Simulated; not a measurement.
`CC[N](C)[Zr]([OH])([Cl])[Cl]`, 17 atoms. Charge 0, multiplicity 1. Correlated methods include outer-core shells of Zr, which these sets cover unevenly. Zr takes the def2 core potential. Hardware: A = 4 threads of an AMD EPYC 7R13 on a shared host and a share of an NVIDIA H100 80 GB; B = 4 threads of an AMD EPYC 7R13 on a shared host. Correlated methods freeze the cores. Open-shell runs search over several starts.

**Question.** How many basis functions does each run have, and how long does it take? UHF-CCSD(T)/def2-TZVPP energy of the cation [A]; RHF-CCSD(T)/def2-SVP energy [A]; UKS B3LYP-D4/def2-TZVPP energy of the cation [A]; UKS ωB97M-V/def2-TZVPP energy of the cation [A]; RKS PBE0-D4/def2-TZVPP energy [A]; RKS PBE-QIDH (frozen core)/def2-TZVPP energy [A]; UKS PBE-D4/def2-TZVPP energy of the cation [A]; RKS PBE0-D4/def2-SVP energy [B]; UKS B2PLYP (frozen core)/def2-TZVPP energy of the cation [A]; RKS ωB97M-V/def2-QZVPP energy [A]; RKS r2SCAN-D4/def2-TZVPP energy and forces [A]; RKS PBE0-D4/def2-TZVP relaxation (18 steps) [A]. (An estimate is asked.)

**Answer.** The program gave: Other jobs shared the machine, so times are rough.

```tsv
level	job	functions	wall time	peak host memory (GiB)
RKS r2SCAN-D4/def2-TZVPP	energy and forces [A]	421	4 s	1
UKS B3LYP-D4/def2-TZVPP	energy of the cation [A]	421	4.1 s	1.1
RKS PBE0-D4/def2-SVP	energy [B]	182	4.2 s	0.87
RKS PBE0-D4/def2-TZVPP	energy [A]	421	4.4 s	0.96
RHF-CCSD(T)/def2-SVP	energy [A]	182	5.5 s	0.87
UKS PBE-D4/def2-TZVPP	energy of the cation [A]	421	7 s	1.1
UKS B2PLYP (frozen core)/def2-TZVPP	energy of the cation [A]	421	7 s	2.1
RKS PBE-QIDH (frozen core)/def2-TZVPP	energy [A]	421	7 s	2
UKS ωB97M-V/def2-TZVPP	energy of the cation [A]	421	7.5 s	1.4
RKS ωB97M-V/def2-QZVPP	energy [A]	776	8 s	1.6
RKS PBE0-D4/def2-TZVP	relaxation (18 steps) [A]	323	56 s	1.1
UHF-CCSD(T)/def2-TZVPP	energy of the cation [A]	421	3.1 min	2.1
```

B3LYP here is the variant with VWN-RPA as its local correlation; programs differ in this.
